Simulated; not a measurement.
# Cost against result

Saddle point of C$_{2}$H$_{7}$AlS, singlet (C₂H₇AlS ([CH3][Al]([CH3])[SH]) → CH₃AlS ([CH3][Al][S]) + CH₄; bonds formed: C2–H4; bonds broken: Al1–C2, S3–H4), PBE0-D4/def2-TZVP structure:

```xyz
11
angstrom
Al 0.0393 -0.4543 -0.7024
C 0.6710 1.3760 0.1718
S 0.9473 -0.1433 -2.5399
H 0.9710 0.9511 -1.1391
C -1.0242 -1.5123 0.5226
H 1.2598 2.2488 -0.1246
H 1.1711 0.9549 1.0510
H -0.3183 1.7554 0.4503
H -1.9246 -0.9729 0.8297
H -0.4599 -1.7539 1.4274
H -1.3326 -2.4494 0.0533
```

Barriers are electronic and count from the start structure reached by relaxing down the imaginary mode.

Basis: as named in each row; cores frozen in the correlated methods. B3LYP uses VWN-RPA correlation. Extrapolation: Hartree–Fock as exp(−7.88 √X), correlation as X^−2.97.

Times are rough, for one single point on 4 threads of a shared host (Intel Xeon).

The estimate by CCSD(T) at an estimated basis limit (MP2 extrapolated from triple and quadruple zeta, plus CCSD(T) − MP2 in triple zeta) is 45.14 kcal/mol.

```csv
method,basis,time (s),barrier (kcal/mol),method less estimate
HF,STO-3G,under 1,120.47,75.34
PBE-D4,STO-3G,2,75.03,29.89
B3LYP-D4,6-31G,3,46.28,1.14
SPW92,def2-SVP,3,32.34,-12.80
PBE-D4,def2-SVP,3,36.70,-8.44
PBE0-D4,def2-SVP,4,41.30,-3.84
SPW92,def2-TZVPP,9,32.68,-12.45
PBE-D4,def2-TZVPP,11,36.89,-8.25
BLYP-D4,def2-TZVPP,11,40.72,-4.41
BHLYP-D4,def2-TZVPP,11,49.22,4.08
wB97M-V,def2-SVP,12,45.70,0.56
B3LYP-D4,def2-TZVPP,12,43.95,-1.19
PBE0-D4,def2-TZVPP,13,41.19,-3.95
CCSD(T),def2-SVP,14,48.24,3.10
r2SCAN-D4,def2-TZVPP,15,39.27,-5.86
CAM-B3LYP-D4,def2-TZVPP,15,46.57,1.44
r2SCAN0-D4,def2-TZVPP,17,42.44,-2.70
RPA on PBE,def2-TZVPP,19,46.50,1.37
B97M-V,def2-TZVPP,23,42.41,-2.73
wB97X-V,def2-TZVPP,25,47.03,1.89
B2PLYP,def2-TZVPP,25,44.71,-0.43
PBE-QIDH,def2-TZVPP,25,44.16,-0.98
wB97M-V,def2-TZVPP,26,45.59,0.45
MP2,def2-QZVPP,73,43.22,-1.92
CCSD(T),def2-TZVPP,140,46.29,1.15
```

All methods are single points on the PBE0-D4 structures.

The T1 diagnostic stays at or below 0.016.

Labels in which every atom is bracketed show which atoms are joined, not bond orders.
